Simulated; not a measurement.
(Me2Al-mu-Cl)2 (C4H12Al2Cl2). Charge 0, multiplicity 1. Geometry r2SCAN-D4/def2-SVP.

```xyz
20

Al    0.416    0.675    1.454
C     1.471   -0.454    2.633
C    -0.207    2.490    1.766
Cl   -1.388   -0.585    0.669
Al   -0.418   -0.671   -1.455
C    -1.471    0.449   -2.645
C     0.209   -2.487   -1.754
Cl    1.381    0.598   -0.674
H     2.445    0.008    2.871
H     1.678   -1.443    2.192
H     0.957   -0.627    3.595
H     0.635    3.183    1.939
H    -0.787    2.886    0.916
H    -0.855    2.547    2.658
H    -2.440   -0.021   -2.891
H    -0.950    0.623   -3.603
H    -1.688    1.437   -2.207
H    -0.633   -3.185   -1.905
H     0.844   -2.554   -2.654
H     0.802   -2.870   -0.906
```

(1) Estimate the orbital energies around the gap (eV) with LDA (SPW92)/def2-TZVP, PBE-D4/def2-SVP, PBE-D4/def2-TZVP, PBE0-D4/def2-SVP, PBE0-D4/def2-TZVP.

Results:

(1) 
```
orbital  LDA (SPW92)/def2-TZVP  PBE-D4/def2-SVP  PBE-D4/def2-TZVP  PBE0-D4/def2-SVP  PBE0-D4/def2-TZVP
HOMO−13                  -9.62            -9.46             -9.54            -11.02             -11.06
HOMO−12                  -9.59            -9.43             -9.52            -10.98             -11.02
HOMO−11                  -9.55            -9.40             -9.49            -10.96             -11.00
HOMO−10                  -9.46            -9.30             -9.40            -10.85             -10.90
 HOMO−9                  -9.39            -9.25             -9.34            -10.79             -10.84
 HOMO−8                  -9.34            -9.20             -9.29            -10.75             -10.79
 HOMO−7                  -9.10            -8.97             -9.03            -10.47             -10.48
 HOMO−6                  -8.64            -8.46             -8.54            -10.00             -10.03
 HOMO−5                  -8.62            -8.46             -8.51             -9.92              -9.91
 HOMO−4                  -8.26            -8.03             -8.15             -9.56              -9.62
 HOMO−3                  -8.12            -7.92             -7.98             -9.35              -9.35
 HOMO−2                  -7.55            -7.37             -7.43             -8.74              -8.75
 HOMO−1                  -6.83            -6.64             -6.69             -8.00              -7.99
   HOMO                  -6.56            -6.36             -6.43             -7.69              -7.71
   LUMO                  -0.84            -0.37             -0.54              0.41               0.27
 LUMO+1                  -0.61            -0.04             -0.42              0.74               0.34
 LUMO+2                  -0.13             0.48              0.08              1.27               0.83
 LUMO+3                   0.23             0.87              0.42              1.78               1.39
 LUMO+4                   0.37             0.92              0.63              1.82               1.49
 LUMO+5                   0.52             1.26              0.73              2.06               1.52
```

Cost: 5 timed runs behind this (inputs of 20 atoms) needed 1.6 to 2.2 s of wall time each (median 1.7 s), on one NVIDIA H100 GPU, with 2 threads of AMD EPYC 7R13. Of these: PBE-D4/def2-SVP single point, 1.6 s; PBE-D4/def2-TZVP single point, 1.6 s; PBE0-D4/def2-SVP single point, 1.7 s; PBE0-D4/def2-TZVP single point, 2.2 s. Launch command: `dft run in.yaml --threads 2 --pin off --events-out ev --progress --plain --max-ram 20480MiB --backend cuda --devices 0, --max-vram 18GiB`. Each time covers all that its run computed. The hosts and some GPUs were shared, so the times are rough. The program was a development build.
